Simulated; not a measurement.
`BC[NH][GeH3]` + `CCC(=N)N` → `BCC(=N)N` + `CC[NH][GeH3]`  (formal exchange of groups at a B–C bond)

Calculated with an electronic-structure code (gas phase, PBE0-D4/def2-TZVP geometries, no zero-point term in ΔE). CCSD(T)/CBS is the MP2 limit (def2-TZVPP, def2-QZVPP) plus CCSD(T) − MP2 in def2-TZVPP, frozen cores. Functionals use def2-TZVPP. For Ge outer-core shells are correlated without core-valence functions, which leaves a few kJ/mol of doubt a bond. Scalar relativity is left out up to krypton. One conformer a species, not always the lowest.

| level | ΔE (kJ/mol) |
| --- | --- |
| PBE-D4 | -2.2 |
| MP2/CBS(def2) | -16.4 |

(1) What does CCSD(T)/CBS give? (Estimate.)

Largest T1 diagnostic among the species: 0.013.

Answers

(1) The program gave: -17.0 kJ/mol. The listed levels differ from it by 14.8, 0.6 kJ/mol.

From PBE to PBE0 (25 % exact exchange), in def2-TZVPP and without D4, ΔE moves by −6.5 kJ/mol. In def2-TZVPP, CCSD(T) changes the Hartree–Fock value by +18.0 kJ/mol (the triples alone add +3.4 kJ/mol) and MP2 changes it by +18.6 kJ/mol.

CCSD(T)/CBS has its own doubt, a few kJ/mol and more with outer-core shells, so smaller differences from it don't rank the levels.

Wall times of runs on species here (12 to 13 atoms): PBE-D4/def2-TZVPP single point (4 runs), 2.1 to 5.5 s each on 2 to 4 threads; CCSD(T)/def2-TZVPP single point (4 runs), 6 s to 3.1 min each on 2 to 4 threads, plus one NVIDIA H100 GPU for one of the runs. They ran on various AMD EPYC and Arm Neoverse processors. The hosts and some GPUs were shared, and the program was a development build.
